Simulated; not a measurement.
## Molecular dynamics of C3H10MgS

Input:

```yaml
crystal:
  periodic: [false, false, false]
  atoms:
    - { symbol: Mg, position_ang: [-1.0372, 0.7335, 0.0564] }
    - { symbol: C, position_ang: [1.4385, 0.2921, 0.3182] }
    - { symbol: C, position_ang: [1.2373, -1.1688, -0.0409] }
    - { symbol: C, position_ang: [-2.1801, 0.0142, -1.5572] }
    - { symbol: H, position_ang: [0.7503, 0.5837, 1.4878] }
    - { symbol: S, position_ang: [-0.3752, 0.9571, 2.8438] }
    - { symbol: H, position_ang: [2.4838, 0.4808, 0.555] }
    - { symbol: H, position_ang: [1.1574, 0.9596, -0.5162] }
    - { symbol: H, position_ang: [1.8141, -1.4488, -0.9277] }
    - { symbol: H, position_ang: [0.177, -1.3953, -0.2368] }
    - { symbol: H, position_ang: [1.5656, -1.8002, 0.7844] }
    - { symbol: H, position_ang: [-2.9631, 0.6814, -1.9024] }
    - { symbol: H, position_ang: [-1.4938, -0.1678, -2.3807] }
    - { symbol: H, position_ang: [-2.6371, -0.9327, -1.2755] }
    - { symbol: H, position_ang: [0.0625, 2.2113, 2.792] }
magnetization:
  spin_polarized: true
basis:
  gaussian: { orbitals: STO-3G }
hamiltonian:
  xc: b3lyp
md:
  timestep: 0.5
  n_steps: 150
  ensemble: nve
  temperature: 300.0
  initial_velocities: maxwell_boltzmann
  seed: 570009
```

Launched with:

```bash
$ dft run input.yaml --threads 1 --pin off --max-ram 2048MiB --backend cpu --events-out ev --progress --plain --runs-dir out
```

It starts from a rough guess of a transition structure, not a stationary point.

Output, in part (warnings, one step line in 4):

```
md step     0: t =     0.00 fs  T =   300.0 K  F+E_penalty+E_count = -19325.75058597 eV  E_kin = 0.504114 eV  conserved = -19325.24647198 eV  (28 SCF iters)
md step     4: t =     2.00 fs  T =   367.6 K  F+E_penalty+E_count = -19325.86405666 eV  E_kin = 0.617767 eV  conserved = -19325.24629014 eV  (31 SCF iters)
md step     8: t =     4.00 fs  T =   416.2 K  F+E_penalty+E_count = -19325.94741864 eV  E_kin = 0.699435 eV  conserved = -19325.24798324 eV  (31 SCF iters)
md step    12: t =     6.00 fs  T =   336.0 K  F+E_penalty+E_count = -19325.80953451 eV  E_kin = 0.564525 eV  conserved = -19325.24500976 eV  (31 SCF iters)
md step    16: t =     8.00 fs  T =   527.2 K  F+E_penalty+E_count = -19326.13376502 eV  E_kin = 0.885872 eV  conserved = -19325.24789300 eV  (30 SCF iters)
md step    20: t =    10.00 fs  T =   741.2 K  F+E_penalty+E_count = -19326.49439650 eV  E_kin = 1.245437 eV  conserved = -19325.24895937 eV  (29 SCF iters)
md step    24: t =    12.00 fs  T =   664.8 K  F+E_penalty+E_count = -19326.36283917 eV  E_kin = 1.117142 eV  conserved = -19325.24569759 eV  (24 SCF iters)
md step    28: t =    14.00 fs  T =   687.4 K  F+E_penalty+E_count = -19326.39934385 eV  E_kin = 1.155014 eV  conserved = -19325.24432975 eV  (24 SCF iters)
md step    32: t =    16.00 fs  T =   986.6 K  F+E_penalty+E_count = -19326.90481234 eV  E_kin = 1.657839 eV  conserved = -19325.24697347 eV  (28 SCF iters)
md step    36: t =    18.00 fs  T =  1216.0 K  F+E_penalty+E_count = -19327.29376734 eV  E_kin = 2.043288 eV  conserved = -19325.25047946 eV  (28 SCF iters)
md step    40: t =    20.00 fs  T =  1294.6 K  F+E_penalty+E_count = -19327.41990134 eV  E_kin = 2.175445 eV  conserved = -19325.24445595 eV  (28 SCF iters)
md step    44: t =    22.00 fs  T =  1576.8 K  F+E_penalty+E_count = -19327.90079200 eV  E_kin = 2.649689 eV  conserved = -19325.25110252 eV  (28 SCF iters)
md step    48: t =    24.00 fs  T =  1463.8 K  F+E_penalty+E_count = -19327.70504129 eV  E_kin = 2.459746 eV  conserved = -19325.24529556 eV  (28 SCF iters)
md step    52: t =    26.00 fs  T =  1529.4 K  F+E_penalty+E_count = -19327.81529726 eV  E_kin = 2.569926 eV  conserved = -19325.24537157 eV  (28 SCF iters)
md step    56: t =    28.00 fs  T =  1745.2 K  F+E_penalty+E_count = -19328.18656838 eV  E_kin = 2.932610 eV  conserved = -19325.25395885 eV  (27 SCF iters)
md step    60: t =    30.00 fs  T =  1368.8 K  F+E_penalty+E_count = -19327.54218956 eV  E_kin = 2.300048 eV  conserved = -19325.24214183 eV  (27 SCF iters)
md step    64: t =    32.00 fs  T =  1343.9 K  F+E_penalty+E_count = -19327.51222919 eV  E_kin = 2.258327 eV  conserved = -19325.25390189 eV  (26 SCF iters)
md step    68: t =    34.00 fs  T =   964.7 K  F+E_penalty+E_count = -19326.86687359 eV  E_kin = 1.621064 eV  conserved = -19325.24580986 eV  (26 SCF iters)
md step    72: t =    36.00 fs  T =   737.0 K  F+E_penalty+E_count = -19326.48186377 eV  E_kin = 1.238430 eV  conserved = -19325.24343366 eV  (26 SCF iters)
md step    76: t =    38.00 fs  T =   985.4 K  F+E_penalty+E_count = -19326.90735385 eV  E_kin = 1.655895 eV  conserved = -19325.25145887 eV  (26 SCF iters)
md step    80: t =    40.00 fs  T =   864.1 K  F+E_penalty+E_count = -19326.69669363 eV  E_kin = 1.451998 eV  conserved = -19325.24469601 eV  (25 SCF iters)
md step    84: t =    42.00 fs  T =  1030.2 K  F+E_penalty+E_count = -19326.98376603 eV  E_kin = 1.731174 eV  conserved = -19325.25259168 eV  (26 SCF iters)
md step    88: t =    44.00 fs  T =  1020.2 K  F+E_penalty+E_count = -19326.96207210 eV  E_kin = 1.714298 eV  conserved = -19325.24777412 eV  (26 SCF iters)
md step    92: t =    46.00 fs  T =   961.8 K  F+E_penalty+E_count = -19326.85957763 eV  E_kin = 1.616111 eV  conserved = -19325.24346710 eV  (26 SCF iters)
md step    96: t =    48.00 fs  T =  1356.1 K  F+E_penalty+E_count = -19327.52988775 eV  E_kin = 2.278714 eV  conserved = -19325.25117343 eV  (27 SCF iters)
md step   100: t =    50.00 fs  T =  1398.6 K  F+E_penalty+E_count = -19327.59674930 eV  E_kin = 2.350254 eV  conserved = -19325.24649481 eV  (27 SCF iters)
md step   104: t =    52.00 fs  T =  1601.7 K  F+E_penalty+E_count = -19327.94269447 eV  E_kin = 2.691499 eV  conserved = -19325.25119590 eV  (27 SCF iters)
md step   108: t =    54.00 fs  T =  1713.3 K  F+E_penalty+E_count = -19328.12801131 eV  E_kin = 2.879028 eV  conserved = -19325.24898307 eV  (27 SCF iters)
md step   112: t =    56.00 fs  T =  1626.8 K  F+E_penalty+E_count = -19327.97885413 eV  E_kin = 2.733702 eV  conserved = -19325.24515229 eV  (28 SCF iters)
Error: SIGTERM received: run cancelled behind 871 evaluations of the mean field
```

The run was cut off at its time limit. The conserved energy stayed within 0.59 meV per atom of its start (net change 0.088 meV per atom), so the integration is sound. The system heated up, since it started high on the potential surface and ran downhill. The run was cut off by its time limit. A run of 0.056 ps of so small a system gives no equilibrium averages. The orbitals stay closed-shell, which can raise the energy where a bond breaks towards radicals; this wasn't checked here. Limits of this set-up: minimal basis.

The step under study would form Mg1–S6, C2–H5 and break Mg1–C2, H5–S6. These pairs go: Mg1–S6 2.87 → 2.23 Å, C2–H5 1.39 → 1.25 Å, Mg1–C2 2.53 → 3.47 Å, H5–S6 1.80 → 2.91 Å. In the last frame they stand as after the step (other bonds may differ from the relaxed reactants and products). It ends as C2H6 + CH4MgS. Pairs count as bonded within 1.25 times the sum of covalent radii (0.12 Å more for H–H).

Last frame:

```xyz
15
Properties=species:S:1:pos:R:3
Mg -1.408 0.633 0.536
C 1.973 0.176 -0.096
C 1.289 -1.215 0.054
C -1.795 0.265 -1.361
H 1.898 0.764 1.003
S -0.544 0.980 2.563
H 3.014 -0.028 -0.502
H 1.423 0.919 -0.812
H 1.343 -1.724 -0.942
H 0.267 -1.139 0.420
H 1.880 -1.849 0.792
H -2.349 1.050 -1.936
H -0.785 0.184 -1.851
H -2.283 -0.699 -1.586
H -0.748 2.317 2.618
```

The run took 24 min on 1 thread of Intel(R) Xeon(R) Processor @ 2.50GHz (Skylake/Cascade Lake), on a shared host, peak memory 0.16 GiB.
